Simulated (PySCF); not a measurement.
C4H10NO, charge +1, quintet, geometry from GFN2-xTB of the parent state (a higher spin typed on purpose: for a closed-shell molecule this is an excited state); PySCF with PBE/STO-3G.

PySCF was given this input:
```python
from pyscf import gto, scf, dft

mol = gto.M(
    atom='''
C     1.844512   -0.160326   -0.886132
C     0.816136    0.220325    0.093132
O     0.870031    0.831101    1.092537
N    -0.605328   -0.311013   -0.314959
C    -1.510150    0.839698   -0.498688
C    -1.095042   -1.220787    0.738171
H     2.810454    0.226531   -0.565851
H     1.913712   -1.244710   -0.977816
H     1.613648    0.244727   -1.871890
H    -0.533928   -0.826754   -1.198096
H    -2.514174    0.495270   -0.739116
H    -1.543893    1.419569    0.423003
H    -1.150335    1.477528   -1.304278
H    -0.433545   -2.080429    0.831478
H    -1.119179   -0.688599    1.688485
H    -2.098442   -1.568309    0.499601
''',
    basis='sto-3g',
    charge=1,
    spin=4,
    verbose=4,
)

mf = dft.UKS(mol)
mf.xc = 'pbe'
mf.kernel()
mf.analyze()
```

The log (banner, timings and long lists left out):

```
PySCF version 2.14.0

[INPUT] verbose = 4
[INPUT] num. atoms = 16
[INPUT] num. electrons = 48
[INPUT] charge = 1
[INPUT] spin (= nelec alpha-beta = 2S) = 4
[INPUT] symmetry False subgroup None
[INPUT] Mole.unit = angstrom
[INPUT] Symbol           X                Y                Z      unit          X                Y                Z       unit  Magmom
[...]
nuclear repulsion = 262.054644864349
number of shells = 28
number of NR pGTOs = 120
number of NR cGTOs = 40
basis = sto-3g
ecp = {}

******** <class 'pyscf.dft.uks.UKS'> ********
method = UKS
initial guess = minao
damping factor = 0
level_shift factor = 0
DIIS = <class 'pyscf.scf.diis.CDIIS'>
diis_start_cycle = 1
diis_space = 8
diis_damp = 0
SCF conv_tol = 1e-09
SCF conv_tol_grad = None
SCF max_cycles = 50
direct_scf = True
direct_scf_tol = 1e-13
number electrons alpha = 26  beta = 22
XC library pyscf.dft.libxc version 7.1.2
    S. Lehtola, C. Steigemann, M. J. T. Oliveira, and M. A. L. Marques,  SoftwareX 7, 1–5 (2018)
XC functionals = pbe
    J. P. Perdew, K. Burke, and M. Ernzerhof,  Phys. Rev. Lett. 77, 3865 (1996)
    J. P. Perdew, K. Burke, and M. Ernzerhof,  Phys. Rev. Lett. 78, 1396 (1997)
    J. P. Perdew, K. Burke, and M. Ernzerhof,  Phys. Rev. Lett. 77, 3865 (1996)
    J. P. Perdew, K. Burke, and M. Ernzerhof,  Phys. Rev. Lett. 78, 1396 (1997)
radial grids:
    Treutler-Ahlrichs [JCP 102, 346 (1995); DOI:10.1063/1.469408] (M4) radial grids

becke partition: Becke, JCP 88, 2547 (1988); DOI:10.1063/1.454033
pruning grids: <function nwchem_prune>
grids dens level: 3
symmetrized grids: False
atomic radii adjust function: <function treutler_atomic_radii_adjust>
small_rho_cutoff = 0
Set gradient conv threshold to 3.16228e-05
tot grids = 182536
init E= -284.990799308132

cycle= 1 E= -283.471450458662  delta_E= 1.52  |g|= 0.271  |ddm|= 4.11

cycle= 2 E= -282.639149187318  delta_E= 0.832  |g|= 0.992  |ddm|= 3.97

cycle= 3 E= -283.340621235927  delta_E= -0.701  |g|= 0.402  |ddm|= 1.72

cycle= 4 E= -283.563460467465  delta_E= -0.223  |g|= 0.179  |ddm|=  3.5

cycle= 5 E= -283.584746067608  delta_E= -0.0213  |g|= 0.03  |ddm|= 0.596

cycle= 6 E= -283.585087128628  delta_E= -0.000341  |g|= 0.0356  |ddm|= 0.457

cycle= 7 E= -283.585864904006  delta_E= -0.000778  |g|= 0.0211  |ddm|= 0.102

cycle= 8 E= -283.586256054178  delta_E= -0.000391  |g|= 0.00934  |ddm|= 0.0461

cycle= 9 E= -283.586333654755  delta_E= -7.76e-05  |g|= 0.00262  |ddm|= 0.0241

[...]
converged SCF energy = -283.586339403721  <S^2> = 6.0021775  2S+1 = 5.0008709
Total Energy =                        -283.586339403720615
[...]
spin_pop of  5 C 1s        0.00000
spin_pop of  5 C 2s        0.00150
spin_pop of  5 C 2px       0.01203
spin_pop of  5 C 2py       0.01365
spin_pop of  5 C 2pz       0.01728
spin_pop of  6 H 1s        0.03476
spin_pop of  7 H 1s        0.08122
spin_pop of  8 H 1s        0.08121
spin_pop of  9 H 1s       -0.01214
spin_pop of  10 H 1s        0.03492
spin_pop of  11 H 1s        0.01050
spin_pop of  12 H 1s        0.00328
spin_pop of  13 H 1s        0.00328
spin_pop of  14 H 1s        0.01050
spin_pop of  15 H 1s        0.03492
 ** Mulliken Spin Density (per atom)  **
spin density of  0 C =      0.18051
spin density of  1 C =      1.42092
spin density of  2 O =      1.45646
spin density of  3 N =      0.57076
spin density of  4 C =      0.04445
spin density of  5 C =      0.04445
spin density of  6 H =      0.03476
spin density of  7 H =      0.08122
spin density of  8 H =      0.08121
spin density of  9 H =     -0.01214
spin density of  10 H =      0.03492
spin density of  11 H =      0.01050
spin density of  12 H =      0.00328
spin density of  13 H =      0.00328
spin density of  14 H =      0.01050
spin density of  15 H =      0.03492
 ** Mulliken pop alpha/beta on meta-lowdin orthogonal AOs **
 ** Mulliken pop       alpha | beta **
[...]
In total            26.00000 | 22.00000
 ** Mulliken atomic charges   ( Nelec_alpha | Nelec_beta ) **
charge of  0C =     -0.10795  (     3.14423      2.96372 )
charge of  1C =     -0.13258  (     3.77675      2.35583 )
charge of  2O =      0.27739  (     4.58954      3.13307 )
charge of  3N =      0.07264  (     3.74906      3.17830 )
charge of  4C =     -0.08698  (     3.06571      3.02127 )
charge of  5C =     -0.08699  (     3.06572      3.02127 )
charge of  6H =      0.08724  (     0.47376      0.43900 )
charge of  7H =      0.10919  (     0.48602      0.40480 )
charge of  8H =      0.10919  (     0.48601      0.40480 )
charge of  9H =      0.19687  (     0.39550      0.40764 )
charge of  10H =      0.10014  (     0.46739      0.43247 )
charge of  11H =      0.08818  (     0.46116      0.45066 )
charge of  12H =      0.09266  (     0.45531      0.45203 )
charge of  13H =      0.09267  (     0.45530      0.45203 )
charge of  14H =      0.08819  (     0.46116      0.45066 )
charge of  15H =      0.10015  (     0.46739      0.43246 )

WARN: System has nonzero charge 1; the dipole moment is origin-dependent.
Location of origin: [0. 0. 0.]

Dipole moment(X, Y, Z, Debye): -0.69557, -0.89453, -1.25660
```
